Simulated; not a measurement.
**Nudged elastic band run: BClF$_{2}$H$_{2}$O**

The input (input.yaml):

```yaml
crystal:
  periodic: [false, false, false]
  atoms:
    - { symbol: B, position_ang: [0.044044, -0.670737, 0.254282] }
    - { symbol: Cl, position_ang: [1.842952, -0.662004, -0.126593] }
    - { symbol: F, position_ang: [-0.741555, -1.250223, -0.682227] }
    - { symbol: F, position_ang: [-0.277195, -0.898628, 1.532611] }
    - { symbol: H, position_ang: [0.467841, 1.433356, -0.265688] }
    - { symbol: O, position_ang: [-0.357609, 1.001097, 0.017375] }
    - { symbol: H, position_ang: [-0.978477, 1.047239, -0.72986] }
basis:
  gaussian: { orbitals: def2-SVP }
hamiltonian:
  xc: b3lyp
neb:
  order_check: false
  images: 3
  f_tol: 0.03
  max_iterations: 60
  climbing: true
  final_atoms:
    - { symbol: B, position_ang: [-0.9598003, -0.73865966, 0.32517162] }
    - { symbol: Cl, position_ang: [2.85802523, 1.36611131, -0.2189105] }
    - { symbol: F, position_ang: [-2.18453567, -1.03512765, -0.0846822] }
    - { symbol: F, position_ang: [-0.42916613, -1.42486795, 1.31520038] }
    - { symbol: H, position_ang: [1.66290666, 0.87028225, -0.11474978] }
    - { symbol: O, position_ang: [-0.24303422, 0.25434469, -0.25196965] }
    - { symbol: H, position_ang: [-0.70439458, 0.70801701, -0.97015986] }
  initial_path:
    images:
      - { positions_ang: [[0.044044, -0.670737, 0.254282], [1.842952, -0.662004, -0.126593], [-0.741555, -1.250223, -0.682227], [-0.277195, -0.898628, 1.532611], [0.467841, 1.433356, -0.265688], [-0.357609, 1.001097, 0.017375], [-0.978477, 1.047239, -0.72986]] }
      - { positions_ang: [[-0.06586492, -0.6643945, 0.27763359], [1.86809533, -0.46750393, -0.17761393], [-0.76125796, -1.30367282, -0.65637488], [-0.28817936, -0.93811782, 1.54572496], [0.62469783, 1.25873006, -0.25409678], [-0.40887657, 1.02217154, 0.02333411], [-0.96861335, 1.09288747, -0.75870707]] }
      - { positions_ang: [[-0.17577384, -0.65805201, 0.30098518], [1.89323866, -0.27300386, -0.22863486], [-0.78096092, -1.35712263, -0.63052275], [-0.29916372, -0.97760765, 1.55883893], [0.78155466, 1.08410412, -0.24250557], [-0.46014415, 1.04324608, 0.02929322], [-0.9587497, 1.13853595, -0.78755414]] }
      - { positions_ang: [[-0.56778707, -0.69835583, 0.3130784], [2.37563195, 0.54655373, -0.22377268], [-1.4827483, -1.19612514, -0.35760248], [-0.36416492, -1.2012378, 1.43701965], [1.22223066, 0.97719318, -0.17862768], [-0.35158918, 0.64879538, -0.11133822], [-0.83157214, 0.92327648, -0.878857]] }
      - { positions_ang: [[-0.9598003, -0.73865966, 0.32517162], [2.85802523, 1.36611131, -0.2189105], [-2.18453567, -1.03512765, -0.0846822], [-0.42916613, -1.42486795, 1.31520038], [1.66290666, 0.87028225, -0.11474978], [-0.24303422, 0.25434469, -0.25196965], [-0.70439458, 0.70801701, -0.97015986]] }
```

Run as:

```bash
$ dft run input.yaml --threads 2 --pin off --max-ram 3072MiB --backend cpu --events-out ev --progress --plain --runs-dir out
```

Output, in part (warnings, iteration lines, the closing report on the highest movable image, with atoms numbered from 0):

```
NEB end point (image 0): max|allowed force component| = 8.176e-3 eV/Å (the criterion of neb.relax_end_points is 1.000e-2)
NEB end point (image 4): max|allowed force component| = 2.752e-2 eV/Å (the criterion of neb.relax_end_points is 1.000e-2)
NEB iter   1: max|band force component| = 5.743e0 eV/Å  barrier→ = 1.0937 eV  barrier← = 1.3927 eV  Δτ_max = 0.1983 Å  (127 SCF iters)
NEB iter   2: max|band force component| = 2.821e0 eV/Å  barrier→ = 0.9701 eV  barrier← = 1.2691 eV  Δτ_max = 0.2000 Å  (98 SCF iters)
NEB iter   3: max|band force component| = 3.009e0 eV/Å  barrier→ = 0.7481 eV  barrier← = 1.0470 eV  Δτ_max = 0.0994 Å  (91 SCF iters)
NEB iter   4: max|band force component| = 2.292e0 eV/Å  barrier→ = 0.5879 eV  barrier← = 0.8868 eV  Δτ_max = 0.0998 Å  (87 SCF iters)
NEB iter   5: max|band force component| = 2.214e0 eV/Å  barrier→ = 0.6999 eV  barrier← = 0.9989 eV  Δτ_max = 0.1955 Å  (86 SCF iters)
NEB iter   6: max|band force component| = 2.218e0 eV/Å  barrier→ = 0.8867 eV  barrier← = 1.1857 eV  Δτ_max = 0.0814 Å  (93 SCF iters)
NEB iter   7: max|band force component| = 1.380e0 eV/Å  barrier→ = 0.8315 eV  barrier← = 1.1305 eV  Δτ_max = 0.1007 Å  (88 SCF iters)
NEB iter   8: max|band force component| = 9.638e-1 eV/Å  barrier→ = 0.7143 eV  barrier← = 1.0132 eV  Δτ_max = 0.1002 Å  (88 SCF iters)
NEB iter   9: max|band force component| = 7.573e-1 eV/Å  barrier→ = 0.6241 eV  barrier← = 0.9230 eV  Δτ_max = 0.1002 Å  (87 SCF iters)
NEB iter  10: max|band force component| = 6.667e-1 eV/Å  barrier→ = 0.5654 eV  barrier← = 0.8643 eV  Δτ_max = 0.0772 Å  (88 SCF iters)
NEB iter  11: max|band force component| = 9.355e-1 eV/Å  barrier→ = 0.4851 eV  barrier← = 0.7841 eV  CI = image 1  Δτ_max = 0.1004 Å  (88 SCF iters)
NEB iter  12: max|band force component| = 8.917e-1 eV/Å  barrier→ = 0.6416 eV  barrier← = 0.9405 eV  CI = image 1  Δτ_max = 0.1009 Å  (90 SCF iters)
NEB iter  13: max|band force component| = 7.892e-1 eV/Å  barrier→ = 0.7012 eV  barrier← = 1.0002 eV  CI = image 1  Δτ_max = 0.0503 Å  (89 SCF iters)
NEB iter  14: max|band force component| = 3.705e-1 eV/Å  barrier→ = 0.6686 eV  barrier← = 0.9676 eV  CI = image 1  Δτ_max = 0.0159 Å  (85 SCF iters)
NEB iter  15: max|band force component| = 2.066e-1 eV/Å  barrier→ = 0.6618 eV  barrier← = 0.9608 eV  CI = image 1  Δτ_max = 0.0126 Å  (68 SCF iters)
NEB iter  16: max|band force component| = 3.718e-2 eV/Å  barrier→ = 0.6599 eV  barrier← = 0.9588 eV  CI = image 1  Δτ_max = 0.0069 Å  (76 SCF iters)
NEB iter  17: max|band force component| = 5.287e-2 eV/Å  barrier→ = 0.6596 eV  barrier← = 0.9586 eV  CI = image 1  Δτ_max = 0.0034 Å  (70 SCF iters)
NEB iter  18: max|band force component| = 1.787e-2 eV/Å  barrier→ = 0.6595 eV  barrier← = 0.9585 eV  CI = image 1  Δτ_max = 0.0000 Å  (145 SCF iters)
Total energy: -20706.62282416 eV, -760.9543533346 hartree
Atom 0 at    -0.257754    -0.532697     0.277845 Å, force     0.007791     0.014294     0.005584 eV/Å
Atom 1 at     1.894167    -0.188988    -0.233693 Å, force    -0.007162     0.002049     0.005736 eV/Å
Atom 2 at    -0.789208    -1.309483    -0.660708 Å, force     0.000814    -0.000311    -0.006619 eV/Å
Atom 3 at    -0.283696    -0.900134     1.545470 Å, force    -0.003144    -0.001641     0.002580 eV/Å
Atom 4 at     0.780585     0.910894    -0.190666 Å, force    -0.003828    -0.005033    -0.000633 eV/Å
Atom 5 at    -0.425605     0.928142     0.041468 Å, force     0.020187    -0.014943    -0.016416 eV/Å
Atom 6 at    -0.918488     1.092366    -0.779816 Å, force    -0.014658     0.005586     0.009768 eV/Å
Dipole moment:    -0.365869     0.503996    -0.341259 e Å
```

It converged. Another band between the same ends (9 images) ends at a top of the same energy, where a vibrational analysis finds 1 clearly imaginary mode. So few images can step over the top or miss a turn of the path. The orbitals stay closed-shell, which can raise the energy where a bond breaks towards radicals; this wasn't checked here.

Final band (atoms are numbered from 1 in the order of the input):

```tsv
image	path coordinate (Å)	energy (eV)	B1–Cl2 (Å)	H5–O6 (Å)	Cl2–H5 (Å)
0	0.00	0.00	1.84	0.97	2.51
1	0.87	0.66	2.24	1.23	1.57
2	1.96	-0.27	3.27	2.08	1.30
3	3.05	-0.29	3.95	2.02	1.30
4	4.15	-0.30	4.39	2.01	1.30
```

Time of the run: 86 s on 2 threads of Arm Neoverse V1, on a shared host, peak memory 0.17 GiB.
